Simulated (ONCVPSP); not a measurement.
Cutoff test, Cu, ONCV

```json
{"Element": "Cu", "Generator": "ONCVPSP 4.0.1", "Type": "optimised norm-conserving Vanderbilt (ONCV)", "Functional": "LDA (Perdew-Wang 92)", "Relativity": "scalar-relativistic", "Frozen core": "[Ar]", "Valence charge": "11", "Reference configuration": "3d10 4s1", "Partial waves": "4s: rc 2.20 bohr, ncon 4, nbas 7, qcut 3.7 1/bohr, 2 projectors, debl 1 Ha; p scattering state at 0.09 Ha: rc 1.95 bohr, ncon 4, nbas 8, qcut 4.1 1/bohr, 3 projectors, debl 0.6 Ha; 3d: rc 1.30 bohr, ncon 5, nbas 10, qcut 13.1 1/bohr, 2 projectors, debl 0.4 Ha", "Local potential": "polynomial inside 0.85 bohr (lpopt 5, dvloc0 -1 Ha)", "Core correction": "none"}
```

Problem. For each optimised wave give the share of its norm inside rc, the residual kinetic energy above qcut (Ha) and the cutoffs (Ha) for errors of 10, 1, 0.1 and 0.01 mHa per electron.

Solution.

```csv
wave,norm inside rc,residual KE,10 mHa,1 mHa,0.1 mHa,0.01 mHa
4s,0.316,1.3e-04,3.2,5.2,7.6,21.6
s projector 2,0.250,4.2e-04,4.5,6.2,11.6,23.4
p projector 1,0.158,4.6e-05,1.2,4.0,6.8,46.7
p projector 2,0.160,2.1e-03,1.9,14.2,63.0,73.6
p projector 3,0.124,3.6e-03,3.3,23.9,83.9,96.4
3d,0.749,1.7e-05,57.1,67.5,75.8,226.3
d projector 2,0.030,2.0e-07,40.2,54.8,66.2,74.5
```

The occupied waves need 68 Ha and 76 Ha for 1 and 0.1 mHa. Note: ghosts flagged at negative energy: s at -162.9 eV, p at -63.7 eV; GHOST(+) flagged for p at 130.4 eV. A true bound ghost makes a file unfit for plane-wave use. 1 of 4 tests not solved or not reliable.

Run time: the ONCVPSP run behind this needed 5.9 s of wall time on one thread (processor not recorded).
